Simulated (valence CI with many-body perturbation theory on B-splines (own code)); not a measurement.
**Es⁹¹⁺: magnetic and hyperfine properties of the levels**

Calculated by configuration interaction combined with many-body perturbation theory (CI+MBPT): six valence electrons over a frozen Dirac-Fock core [He], a basis of 9 s, 9 p, 8 d, 6 f, 3 g, 1 h functions for each j, with the one-electron correlation potential Σ1 (screened to all orders), the two-electron term Σ2, the three-electron term Σ3, Breit, model QED; selected single and double excitations, second order for the rest, scaled by the run's own slope (own B-spline code, finite nucleus).

No measured spectrum was set against this ion. As an estimate, large intervals hold to a few tenths of a per cent, small ones and those within an open d or f shell to about a per cent. Among the levels kept, up to 1900 cm⁻¹ of a level comes from second order outside the variational space, and about a tenth of that is noise between levels of different J, which matters for small intervals.

A/g_I is the dipole constant over the nuclear g factor μ/I (μ in nuclear magnetons, uniformly magnetised nucleus), B/Q the quadrupole constant per barn. Both hold the static response of the core; the bare values leave it out. Large factors of s and p1/2 electrons are usually good to 5 to 10 %; those of open d and f shells near neutrality can be off by tens of per cent, and small factors of p3/2, d and f electrons come from cancelling terms and can be off by a factor of two or in sign, in half-filled shells by more. B is blank for J = 1/2, where it vanishes, and for nearly pure S terms. Energies count from the lowest level. Levels with J = 0 are left out.

Levels are named by their leading jj configuration (3d3/2^4 stands for four electrons in 3d with j = 3/2), which in mixed levels can hold well under half, so a name can repeat and another be missing. Letters in brackets count levels of one name in rising energy.

| Level | E (Ry) | g | A/g_I (MHz) | A/g_I bare | B/Q (MHz/b) | B/Q bare |
| --- | --- | --- | --- | --- | --- | --- |
| (2s^2 2p1/2^2 2p3/2^2) J=2 | 0.0 | 1.271 | 2160000 | 2200000 | 109000 | 109000 |
| (2s^2 2p1/2 2p3/2^3) J=1 | 419.6 | 1.444 | -7040000 | -6970000 | -2290000 | -2290000 |
| (2s^2 2p1/2 2p3/2^3) J=2 | 420.7 | 1.090 | 1.14e+07 | 1.14e+07 | -4680000 | -4690000 |
| (2s 2p1/2^2 2p3/2^3) J=2 | 467.8 | 1.428 | 2.85e+07 | 2.83e+07 | -4540000 | -4550000 |
| (2s 2p1/2^2 2p3/2^3) J=1 | 477.5 | 1.115 | -2.42e+07 | -2.39e+07 | -2100000 | -2100000 |
| (2s 2p1/2 2p3/2^4) J=1 | 892.8 | 1.228 | 7.35e+07 | 7.30e+07 | -174000 | -174000 |
| (2s^2 2p1/2^2 2p3/2 3s) J=2 | 1119.2 | 1.446 | 9330000 | 9300000 | 4540000 | 4540000 |
| (2s^2 2p1/2^2 2p3/2 3s) J=1 | 1120.2 | 1.099 | -4980000 | -4880000 | 2290000 | 2290000 |
| (2s^2 2p1/2^2 2p3/2 3p1/2) J=2 | 1133.8 | 1.112 | 4570000 | 4600000 | 4510000 | 4510000 |
| (2s^2 2p1/2^2 2p3/2 3p1/2) J=1 | 1133.9 | 1.431 | -237000 | -178000 | 2260000 | 2270000 |
| (2s^2 2p1/2^2 2p3/2 3p3/2) J=3 | 1255.0 | 1.289 | 1420000 | 1440000 | 5990000 | 6000000 |
| (2s^2 2p1/2^2 2p3/2 3p3/2) J=1 | 1255.1 | 1.294 | 1410000 | 1440000 | -2390000 | -2390000 |
| (2s^2 2p1/2^2 2p3/2 3p3/2) J=2 | 1258.3 | 1.287 | 1420000 | 1450000 | 49200 | 49300 |
| (2s^2 2p1/2^2 2p3/2 3d3/2) J=2 | 1267.7 | 1.014 | 1270000 | 1290000 | 1120 | 1140 |
| (2s^2 2p1/2^2 2p3/2 3d3/2) J=3 | 1268.4 | 1.028 | 1270000 | 1290000 | 4780000 | 4790000 |
| (2s^2 2p1/2^2 2p3/2 3d3/2) J=1 | 1269.0 | 1.031 | 1270000 | 1290000 | -1920000 | -1920000 |
| (2s^2 2p1/2^2 2p3/2 3d5/2) J=4 | 1294.2 | 1.211 | 892000 | 907000 | 4790000 | 4800000 |
| (2s^2 2p1/2^2 2p3/2 3d5/2) J=2 | 1295.5 | 1.191 | 294000 | 298000 | -3160000 | -3160000 |
| (2s^2 2p1/2^2 2p3/2 3d5/2) J=3 | 1296.9 | 1.196 | 726000 | 738000 | -943000 | -944000 |
| (2s^2 2p1/2^2 2p3/2 3d5/2) J=1 | 1298.5 | 1.093 | -1410000 | -1450000 | 526000 | 527000 |
| (2s^2 2p1/2 2p3/2^2 3s) J=2 [a] | 1538.1 | 1.552 | 3050000 | 3050000 | 156000 | 156000 |
| (2s^2 2p1/2 2p3/2^2 3s) J=1 [a] | 1539.4 | 1.269 | -1.43e+07 | -1.41e+07 | 40600 | 40700 |
| (2s^2 2p1/2 2p3/2^2 3s) J=3 | 1539.5 | 1.266 | 1.32e+07 | 1.31e+07 | -9630 | -9650 |
| (2s^2 2p1/2 2p3/2^2 3s) J=2 [b] | 1540.7 | 0.983 | 6820000 | 6870000 | -42600 | -42700 |
| (2s^2 2p1/2 2p3/2^2 3s) J=1 [b] | 1546.6 | 1.264 | 3.51e+07 | 3.49e+07 | -21800 | -21800 |
| (2s^2 2p1/2 2p3/2^2 3p1/2) J=1 [a] | 1552.1 | 1.605 | -9490000 | -9400000 | 61000 | 61100 |
| (2s^2 2p1/2 2p3/2^2 3p1/2) J=2 [a] | 1552.5 | 1.160 | 4880000 | 4910000 | 8450 | 8460 |
| (2s^2 2p1/2 2p3/2^2 3p1/2) J=3 | 1553.4 | 1.044 | 9980000 | 9980000 | -33300 | -33400 |
| (2s^2 2p1/2 2p3/2^2 3p1/2) J=2 [b] | 1559.3 | 1.265 | 3420000 | 3450000 | 95600 | 95700 |
| (2s^2 2p1/2 2p3/2^2 3p1/2) J=1 [b] | 1560.0 | 0.595 | 2.56e+07 | 2.55e+07 | -4890 | -4900 |
| (2s 2p1/2^2 2p3/2^2 3s) J=3 | 1580.0 | 1.493 | 2.45e+07 | 2.44e+07 | 285000 | 285000 |
| (2s 2p1/2^2 2p3/2^2 3s) J=2 [a] | 1583.5 | 1.326 | 2.42e+07 | 2.41e+07 | 145000 | 145000 |

The calculation behind this took 4.7 min (wall time) on one thread of Intel Xeon at 2.3 GHz. The host was shared, so the time is rough.
